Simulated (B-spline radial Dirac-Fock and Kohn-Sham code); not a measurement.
**Form factor and incoherent scattering function of Po²⁺**

System: Po²⁺ in the configuration [Xe] 4f14 5d10 6s2 6p2.

Method: Dirac-Fock densities. Computed with an atomic code on a B-spline grid. f₀ is the Fourier transform of the spherical electron density, S the Waller-Hartree incoherent function, and s = sin θ/λ.

```
s (Å⁻¹)      f₀       S
      0  82.000   0.000
   0.03  81.653   0.389
   0.04  81.388   0.679
   0.05  81.053   1.039
   0.07  80.189   1.930
   0.08  79.670   2.442
   0.11  77.830   4.130
   0.14  75.681   5.898
   0.18  72.564   8.183
   0.23  68.574  10.812
   0.29  63.947  13.686
   0.38  57.600  17.703
   0.49  50.899  22.334
   0.63  43.972  27.751
    0.8  37.429  33.425
   1.03  30.542  39.305
   1.33  23.716  45.149
   1.71  18.168  51.253
   2.19  14.570  57.561
   2.82  11.659  63.467
   3.62   8.486  68.111
   4.65   5.933  71.889
   5.98   4.583  75.011
```

f₀ starts at the number of electrons, 82, and has fallen to half at s ≈ 0.71 Å⁻¹. The sum of ⟨r²⟩ over the electrons is 52.80 bohr².
